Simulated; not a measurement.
Kinetic energies: the exact non-interacting value of the Kohn-Sham orbitals and orbital-free approximations, as 100 (|E| - |E exact|)/|E exact|, negative where the magnitude is too small. Species: Cm84+ [Ne] 3s2; Fe3+ [Ar] 3d5; K [Ar] 4s1. Calculated with a radial shooting solver on a logarithmic mesh with Libxc functionals: non-relativistic Kohn-Sham, LDA (Slater exchange, Perdew-Wang correlation), spin-polarised, spherical densities, point nucleus. Every spin shell is full or empty, so the densities are truly spherical. Functionals are evaluated on that one density, not self-consistently.

functional         Cm84+     Fe3+        K
exact (hartree)  18450.3  1257.70  597.177
Thomas-Fermi       -6.44    -6.55    -7.00
von Weizsacker    -47.32   -47.92   -42.62
TF + vW/9          -0.59    -0.77    -0.62
APBEK              +0.21    +0.08    +0.22
revAPBEK           +0.49    +0.35    +0.54
Perdew 92          -0.58    -0.75    -0.61
Thakkar            -0.27    -0.41    -0.17
LKT               +25.83   +25.09   +28.39
PG1               +20.76   +20.00   +22.82
DePristo-Kress     0.00    -0.09    +0.04
Ernzerhof          -0.05    -0.32    -0.09

Timing: 3 timed runs behind this needed 0.08 to 0.12 s of wall time each, on one thread (processor not recorded).
